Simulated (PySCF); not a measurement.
# Vertical ionisation of several complexes

Computed with PySCF 2.14.0, PBE, def2-SVP on the ligands and scalar-relativistic core potentials on the metal (def2; Stuttgart 1997 for actinides; CRENBL for Ra), no spin-orbit coupling, vacuum. One electron is taken off at the relaxed geometry; the lower of the one or two spin states computed is given. Charges are Mulliken's.

```json
{"compound": "[PbF3]+", "state": "singlet", "point group": "C2v", "M–first ligand (Å)": "2.009", "ionisation energy (eV)": "19.89", "−ε(HOMO) (eV)": "16.04", "state after": "doublet", "change of charge on M (e)": "0.29", "spin on M after (e)": "-0.06"}
{"compound": "[Ra(NC)]+", "state": "singlet", "point group": "C∞v", "M–first ligand (Å)": "2.468", "ionisation energy (eV)": "13.08", "−ε(HOMO) (eV)": "9.28", "state after": "doublet", "change of charge on M (e)": "0.34", "spin on M after (e)": "0.02"}
{"compound": "[Ra(OCH3)]+", "state": "singlet", "point group": "C3v", "M–first ligand (Å)": "2.255", "ionisation energy (eV)": "12.60", "−ε(HOMO) (eV)": "9.05", "state after": "doublet", "change of charge on M (e)": "0.38", "spin on M after (e)": "0.01"}
{"compound": "[Tl(SH)2]+", "state": "singlet", "point group": "C2", "M–first ligand (Å)": "2.415", "ionisation energy (eV)": "15.11", "−ε(HOMO) (eV)": "11.81", "state after": "doublet", "change of charge on M (e)": "0.19", "spin on M after (e)": "0.01"}
```

Problem. What follows for compound [Pb(CH3)3]+, state singlet, point group Cs, M–first ligand (Å) 2.250?

Solution. ionisation energy (eV): 14.68, −ε(HOMO) (eV): 11.82, state after: doublet, change of charge on M (e): 0.20, spin on M after (e): 0.23.

One start shape was tried for each compound. Distances are means of the shortest metal–ligand contacts. Open shells may have lower solutions than those found. Unstable modes were found for [Pb(CH3)3]+. Ligands: NC cyanide bound by N.

Time and hardware: 17 timed runs behind this (inputs of 3 to 13 atoms) needed 0.9 s to 1.7 min of wall time each (median 9.5 s), on 2 threads of various AMD EPYC, Arm Neoverse and Intel Xeon processors. The hosts were shared, so the times are rough.
